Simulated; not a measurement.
Problem. Species: Rn45+. Configuration: [Kr] 4d5. Calculated with a radial shooting solver on a logarithmic mesh with Libxc functionals: scalar-relativistic Kohn-Sham, PBE, spin-unpolarised, spherical densities, point nucleus. Some entries of the table are withheld. Estimate them.

orbital,occ.,eigenvalue (hartree),<r^2> (bohr^2)
1s,2,-3704.529,0.0003148
2s,2,-739.3110,0.004743
2p,6,-638.6860,0.004115
3s,2,-239.0818,0.02987
3p,6,-210.4994,0.03114
3d,10,-183.8028,0.02562
4s,2,-107.2002,0.1216
4p,6,-96.80885,0.1330
4d,5,(1),0.1334
5s,0,(2),0.3627
5p,0,-55.69952,0.3983

Solution. 
(1) 4d eigenvalue (hartree): -86.27645
(2) 5s eigenvalue (hartree): -60.33603

Timing: the calculation behind this needed 0.15 s of wall time on one thread (processor not recorded).
